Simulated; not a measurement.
Computed with an electronic-structure code on PBE0-D4/def2-TZVP structures; ΔE is electronic, products minus reactants. CCSD(T)/CBS adds triple-zeta CCSD(T) − MP2 to the extrapolated MP2 energy (def2 sets, frozen cores). Functionals use def2-TZVPP. For Ge outer-core shells are correlated without core-valence functions, which leaves a few kJ/mol of doubt a bond. Scalar relativity is left out up to krypton. Each species was taken in one conformer, which may not be the lowest.

Reaction (redistribution): `C[Si@@H](O)[Si@H](O)Cl` + `[OH][GeH2][C]1=CN1` → `C[SiH](O)[GeH2][OH]` + `O[SiH](Cl)C1=CN1`

`C[Si@@H](O)[Si@H](O)Cl`:

Cartesian coordinates in Å:
```
C -0.277 -1.426 1.330
Si 0.113 0.266 0.649
O 1.650 0.764 1.007
Si -0.058 0.299 -1.690
O 0.118 1.782 -2.368
Cl -1.964 -0.445 -2.054
H 0.426 -2.174 0.957
H -1.285 -1.724 1.032
H -0.234 -1.431 2.423
H -0.886 1.240 1.192
H 1.877 0.909 1.926
H 0.885 -0.574 -2.426
H -0.364 2.513 -1.977
```

`[OH][GeH2][C]1=CN1`:

```xyz
10

O     1.339   -0.190    1.912
Ge    1.068    0.726    0.411
C    -0.536    0.100   -0.417
C    -1.659    0.126   -1.027
N    -1.035   -1.197   -1.102
H     1.656   -1.081    1.745
H     0.901    2.183    0.845
H     2.241    0.494   -0.556
H    -2.522    0.621   -1.437
H    -1.453   -1.782   -0.374
```

`C[SiH](O)[GeH2][OH]`:

Z-matrix (Å, degrees):
```
C
Si 1 1.865
H 1 1.092 2 111.1
H 1 1.093 2 111.5 3 121.1
H 1 1.094 2 109.6 3 -119.4
O 2 1.655 1 113.0 3 -56.0
Ge 2 2.389 1 110.6 3 62.6
H 2 1.496 1 108.2 3 -178.5
H 6 0.958 2 118.2 1 -65.8
O 7 1.799 2 107.5 1 59.3
H 7 1.546 2 113.6 1 179.7
H 7 1.538 2 113.7 1 -54.4
H 10 0.959 7 111.9 2 74.0
```

`O[SiH](Cl)C1=CN1`:

Cartesian coordinates in Å:
```
O -1.518 -1.265 -1.143
Si -1.282 -0.263 0.117
Cl -1.636 -1.175 1.920
C 0.445 0.314 0.185
C 1.635 0.489 0.625
N 1.572 0.764 -0.798
H -0.846 -1.923 -1.331
H -2.246 0.837 -0.045
H 2.384 0.446 1.397
H 1.491 1.776 -0.927
```

**Question.** Is it downhill or uphill in electronic energy at CCSD(T)/CBS, and by how much? (Best estimate.)

**Answer.** The calculation gave: Downhill: ΔE = -0.38 eV.

**Question.** What do these levels give: PBE-D4, PBE0-D4, ωB97M-V, B2PLYP, r2SCAN, PBE0, HF/def2-TZVPP, MP2/def2-TZVPP, SCS-MP2/def2-TZVPP, SCS-MP2/def2-QZVPP, HF/CBS(def2), MP2/CBS(def2)? (An estimate is asked.)

**Answer.** Computed: PBE-D4 -0.38, PBE0-D4 -0.38, ωB97M-V -0.41, B2PLYP -0.40, r2SCAN -0.43, PBE0 -0.38, HF/def2-TZVPP -0.37, MP2/def2-TZVPP -0.37, SCS-MP2/def2-TZVPP -0.36, SCS-MP2/def2-QZVPP -0.37, HF/CBS(def2) -0.37, MP2/CBS(def2) -0.40 eV.

Largest T1 diagnostic among the species: 0.012.

Wall-clock times of runs on species here (10 to 13 atoms): PBE-D4/def2-TZVPP single point (4 runs), 2.5 to 6 s each on 2 to 4 threads, plus one NVIDIA H100 GPU for 2 of the runs; wB97M-V/def2-TZVPP single point (4 runs), 7.5 to 14 s each on 2 to 4 threads, plus one NVIDIA H100 GPU for 2 of the runs; MP2/def2-QZVPP single point (4 runs), 7 to 36 s each on 2 to 4 threads, plus one NVIDIA H100 GPU for 2 of the runs; CCSD(T)/def2-TZVPP single point (4 runs), 7.5 s to 4.1 min each on 2 to 4 threads, plus one NVIDIA H100 GPU for 2 of the runs. They ran on AMD EPYC 7R13 or Arm Neoverse V1. The hosts and some GPUs were shared with other jobs. The program was a development build.
